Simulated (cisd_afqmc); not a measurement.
Input (AFQMC/CISD/def2-SVP; cisd_afqmc is a phaseless AFQMC code with CISD trial states that reads the integrals written by the unnamed code):

Unnamed-code input:
```python
import cisd_afqmc

open("ham.yaml", "w").write("""\
crystal:
  periodic: [false, false, false]
  atoms:
    - {symbol: Hf, position_ang: [0.06899858, 0.13824976, 0.11353732]}
    - {symbol: O, position_ang: [0.79805456, -0.42960949, -1.41901862]}
    - {symbol: O, position_ang: [-1.41904176, -0.81463831, 0.39718275]}
basis:
  gaussian:
    orbitals: def2-SVP
magnetization: {spin_polarized: false}
correlation: {method: ccsd, electrons: outside_noble_gas, hamiltonian_folder: ham}
""")
rep = cisd_afqmc.dft("ham.yaml")
e_ccsd = rep["correlation"]["coupled_cluster"]["energy"]["hartree"]
out = cisd_afqmc.run("ham", e_ccsd, trial="CISD", walkers=100, populations=8, threads=8, dt=0.005, steps=40, early=36, settle=10, least=32,
    cut=5e-5, rank_cut=2e-4, target=0.0004, seconds=1500, seed=1, memory=17280, gpu=False)
```

Output:

```
orbitals 54, occupied [8], factors 327 of 576, rank of the doubles 175 of 368
E(HF) = -197.040960
E(CCSD) on the cut factors = -197.525591, shift to the whole factors -0.000005
Energy of the trial state on the determinant = -197.525593
  tau behind 10.8 of longer steps, mean of the populations' last blocks
   2.0  -197.55550
   4.0  -197.55215
   6.0  -197.55025
   8.0  -197.55330
  10.0  -197.55364
  12.0  -197.55350
  14.0  -197.55321
  16.0  -197.54975
  18.0  -197.55560
  20.0  -197.55331
  22.0  -197.55593
  24.0  -197.55305
  26.0  -197.54996
  28.0  -197.54955
  30.0  -197.54812
  32.0  -197.55399
  34.0  -197.55137
  36.0  -197.55424
  38.0  -197.55005
  40.0  -197.55106
  42.0  -197.55487
  44.0  -197.55356
  46.0  -197.55632
  48.0  -197.55743
  50.0  -197.55227
  52.0  -197.55160
  54.0  -197.55214
  56.0  -197.55299
  58.0  -197.55138
  60.0  -197.55271
  62.0  -197.55465
  64.0  -197.55938
  66.0  -197.55313
  68.0  -197.55546
  70.0  -197.55281
  72.0  -197.55714
  74.0  -197.55359
  76.0  -197.55692
  78.0  -197.54783
  80.0  -197.54990
  82.0  -197.55456
  84.0  -197.54818
  86.0  -197.55214
  88.0  -197.55422
  90.0  -197.55813
  92.0  -197.55173
  94.0  -197.54675
  96.0  -197.55061
  98.0  -197.55259
 100.0  -197.55202
 102.0  -197.55041
 104.0  -197.54928
 106.0  -197.55390
 108.0  -197.55309
 110.0  -197.54587
 112.0  -197.54732
 114.0  -197.55099
 116.0  -197.54820
 118.0  -197.55115
 120.0  -197.55536
 122.0  -197.55708
blocks 5175 (5 outliers left out), error by blocks joined: 1: 0.00022, 2: 0.00027, 4: 0.00032, 8: 0.00037, 16: 0.00040
E(AFQMC/CISD) = -197.55244 +/- 0.00040
```
